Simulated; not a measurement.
The numbers below are computed, except where a source is named.
Question: Species: Po3+. Configuration: [Hg] 6p1. Level of theory: Dirac Kohn-Sham, PBE, spin-unpolarised, spherical densities, finite nucleus; open shells fill j = l - 1/2 first; Fermi nuclear charge, rms radius 5.5628 fm (a radial shooting solver on a logarithmic mesh with Libxc functionals). Some entries of the table are withheld. Estimate them.

orbital  occ.  eigenvalue (hartree)  <r^2> (bohr^2)
1s1/2       2                   (1)       0.0003357
2s1/2       2             -617.6021        0.005020
2p1/2       2             -594.0062        0.003517
2p3/2       4             -503.7456        0.004695
3s1/2       2             -150.6723             (2)
3p1/2       2             -139.9257         0.02944
3p3/2       4             -119.6471         0.03573
3d3/2       4             -101.9818         0.02715
3d5/2       6             -97.69905         0.02885
4s1/2       2             -35.84590          0.1547
4p1/2       2             -31.13761          0.1562
4p3/2       4             -26.10675          0.1866
4d3/2       4             -18.43432             (3)
4d5/2       6             -17.49537             (4)
4f5/2       6              -7.51785          0.2161
5s1/2       2              -7.34096          0.7350
4f7/2       8              -7.29812          0.2222
5p1/2       2              -5.68149          0.8311
5p3/2       4              -4.68383           1.008
5d3/2       4              -2.33646           1.500
5d5/2       6              -2.20836           1.599
6s1/2       2              -1.58723           4.172
6p1/2       1              -1.18886           5.493
6p3/2       0              -1.05599           6.634
7s1/2       0              -0.60808           18.60
6d3/2       0                   (5)           12.87
6d5/2       0                   (6)           13.43
5f5/2       0              -0.43518           12.37
5f7/2       0              -0.43280           12.61

Answer: 
(1) 1s1/2 eigenvalue (hartree): -3420.035
(2) 3s1/2 <r^2> (bohr^2): 0.03249
(3) 4d3/2 <r^2> (bohr^2): 0.1921
(4) 4d5/2 <r^2> (bohr^2): 0.2024
(5) 6d3/2 eigenvalue (hartree): -0.60398
(6) 6d5/2 eigenvalue (hartree): -0.59101

Run time: the calculation behind this took 0.21 s on one thread (processor not recorded).
